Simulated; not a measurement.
Results at the PBE0-D4/def2-TZVP geometry: size of the dipole moment (ωB97M-V/def2-TZVPP) 1.34 D; HOMO–LUMO gap (B3LYP/def2-TZVPP) 4.59 eV; HOMO energy (B3LYP/def2-TZVPP) -6.67 eV.

Problem. Which molecule gave them?
A. `CC(C)[O][Ga]([Br])[O][SiH3]`
B. `C[NH][GaH2]`
C. `C[Si](C)(C)[GaH2]`
D. `C=C[CH2][GaH2]`

Solution. C. The others give `C[NH][GaH2]`: 0.90, 5.53, -6.54; `CC(C)[O][Ga]([Br])[O][SiH3]`: 1.44, 6.35, -8.02; `C=C[CH2][GaH2]`: 0.95, 5.74, -6.57.

B3LYP here is the variant with VWN-RPA as its local correlation; programs differ in this.

Wall times of runs on species here: PBE0-D4/def2-TZVP vibrational analysis (2 runs), 68 s to 2.1 min each. They ran on 4 threads of Arm Neoverse V1 or Arm Neoverse V2. Shared hosts; development build.
